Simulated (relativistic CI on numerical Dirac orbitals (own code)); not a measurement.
# Level scheme of U LXVII

Calculated at this level of theory: Dirac-Coulomb-Breit CI, KLI orbitals optimised for each configuration, model QED (radiative potential, 1s self-energy scaled to tabulated hydrogen-like ionisation energies), unscaled Slater integrals (own radial code, finite nucleus).

Configurations in the expansion (outside the closed core [Ne]): 3s2.3p6.3d8, 3s2.3p5.3d9, 3s2.3p4.3d10, 3s.3p6.3d9, 3p6.3d10, 3s.3p5.3d10, 3s2.3p6.3d7.4s, 3s2.3p6.3d7.4p, 3s2.3p4.3d9.4s, 3s2.3p6.3d7.4d, 3s2.3p5.3d8.4s, 3s2.3p4.3d9.4p, 3s2.3p6.3d7.4f, 3s2.3p4.3d9.4d, 3s2.3p5.3d8.4p, 3s.3p5.3d9.4s, 3s2.3p6.3d6.4s2, 3s.3p5.3d9.4p, 3s2.3p5.3d8.4d, 3s2.3p6.3d6.4s.4p, 3s.3p6.3d8.4s, 3s2.3p5.3d8.4f, 3s.3p5.3d9.4d, 3s2.3p6.3d7.5s, 3s2.3p6.3d6.4s.4d, 3s2.3p6.3d6.4p2, 3p6.3d9.4s, 3s2.3p5.3d7.4s2, 3s2.3p6.3d7.5p, 3s.3p6.3d8.4p, 3s2.3p6.3d6.4p.4d, 3s2.3p6.3d7.5d, 3p6.3d9.4p, 3s2.3p5.3d7.4s.4p, 3s2.3p6.3d7.5f, 3s2.3p6.3d7.5g. Levels of other configurations are missing.

The lowest level is 3s2.3p6.3d8 3F_4, with 84 % of that term; Hund's rules for 3s2.3p6.3d8 give 3F with J = 4, in agreement.

```csv
No.,Configuration,Term,J,E (Ry),%,jj configuration (%)
1,3s2.3p6.3d8,3F,4,0.000,84,3d5/2^4 (100)
2,3s2.3p6.3d8,1D,2,0.910,49,3d5/2^4 (100)
3,3s2.3p6.3d8,1S,0,2.978,55,3d5/2^4 (100)
4,3s2.3p6.3d8,3F,3,13.855,100,3d3/2^3 3d5/2^5 (100)
5,3s2.3p6.3d8,3P,2,14.811,51,3d3/2^3 3d5/2^5 (100)
6,3s2.3p6.3d8,1G,4,15.232,84,3d3/2^3 3d5/2^5 (100)
7,3s2.3p6.3d8,3P,1,15.371,100,3d3/2^3 3d5/2^5 (100)
8,3s2.3p6.3d8,3F,2,28.408,64,3d3/2^2 3d5/2^6 (100)
9,3s2.3p6.3d8,3P,0,30.834,55,3d3/2^2 3d5/2^6 (100)
10,3s2.3p5.3d9,3F°,4,49.826,100,3p3/2^3 3d5/2^5 (100)
11,3s2.3p5.3d9,1D°,2,50.805,50,3p3/2^3 3d5/2^5 (100)
12,3s2.3p5.3d9,3D°,3,52.374,75,3p3/2^3 3d5/2^5 (99)
13,3s2.3p5.3d9,1P°,1,53.465,57,3p3/2^3 3d5/2^5 (100)
14,3s2.3p5.3d9,3D°,2,65.146,54,3p3/2^3 3d3/2^3 3d5/2^6 (100)
15,3s2.3p5.3d9,3P°,0,65.946,100,3p3/2^3 3d3/2^3 3d5/2^6 (100)
16,3s2.3p5.3d9,3P°,1,66.046,49,3p3/2^3 3d3/2^3 3d5/2^6 (100)
17,3s2.3p5.3d9,3F°,3,66.059,55,3p3/2^3 3d3/2^3 3d5/2^6 (99)
18,3s2.3p4.3d10,3P,2,102.723,67,3p3/2^2 (100)
19,3s2.3p4.3d10,1S,0,104.811,65,3p3/2^2 (100)
20,3s2.3p5.3d9,3P°,2,120.539,48,3p1/2 3p3/2^4 3d5/2^5 (100)
21,3s2.3p5.3d9,3F°,3,121.159,41,3p1/2 3p3/2^4 3d5/2^5 (100)
22,3s2.3p5.3d9,3F°,2,132.886,74,3p1/2 3p3/2^4 3d3/2^3 3d5/2^6 (100)
23,3s2.3p5.3d9,3D°,1,136.132,49,3p1/2 3p3/2^4 3d3/2^3 3d5/2^6 (100)
24,3s.3p6.3d9,3D,3,144.983,100,3s 3d5/2^5 (100)
25,3s.3p6.3d9,1D,2,146.137,53,3s 3d5/2^5 (99)
26,3s.3p6.3d9,3D,1,159.162,100,3s 3d3/2^3 3d5/2^6 (100)
27,3s.3p6.3d9,3D,2,159.717,53,3s 3d3/2^3 3d5/2^6 (97)
28,3s2.3p4.3d10,3P,1,171.384,100,3p1/2 3p3/2^3 (100)
29,3s2.3p4.3d10,1D,2,172.792,66,3p1/2 3p3/2^3 (96)
30,3s.3p5.3d10,3P°,2,195.053,100,3s 3p3/2^3 (100)
31,3s.3p5.3d10,1P°,1,198.594,63,3s 3p3/2^3 (100)
32,3d7(4F).4s,5F,5,206.845,54,3d5/2^3 4s (100)
33,3d7(4F).4s,3F,4,207.198,43,3d5/2^3 4s (100)
34,3d7(2P).4s,3P,2,208.253,51,3d5/2^3 4s (99)
35,3d7(2P).4s,1P,1,208.392,32,3d5/2^3 4s (100)
36,3d7(2D).4s,3D,3,209.003,53,3d5/2^3 4s (99)
37,3d7(2D).4s,1D,2,209.214,31,3d5/2^3 4s (99)
38,3d7(2G).4p,3F°,4,217.152,34,3d5/2^3 4p1/2 (99)
39,3d7(4F).4p,3G°,5,217.303,37,3d5/2^3 4p1/2 (100)
40,3d7(2P).4p,3P°,1,218.496,30,3d5/2^3 4p1/2 (99)
41,3d7(2P).4p,3D°,2,218.556,29,3d5/2^3 4p1/2 (99)
42,3d7(2D).4p,3P°,2,219.265,28,3d5/2^3 4p1/2 (99)
43,3d7(2D).4p,3F°,3,219.355,27,3d5/2^3 4p1/2 (99)
44,3d7(4F).4s,5F,4,220.849,72,3d3/2^3 3d5/2^4 4s (100)
45,3d7(4F).4s,3F,3,221.078,46,3d3/2^3 3d5/2^4 4s (100)
```

Energies count from the lowest computed level; ° marks odd parity. Percentages are summed over parent terms; the parents shown are those of the largest component, closed shells are left out there. Filled j subshells are mostly left out of the jj labels.

The mean weight of the leading LS term, summed over parents, in these 45 levels is 61 %, and that of the leading jj configuration (from the same eigenvectors) 99 %, so the LS labels are nominal.

At this charge energies of transitions that change n are usually good to better than 1 %, and those within a shell (Δn = 0) to a few per cent.

LS names give the leading component of a level, which can be under half, so a name can repeat, a term be missing and a line seem to break the LS rules.

Timing: the calculation behind this took 17 s of wall time on one thread (processor not recorded).
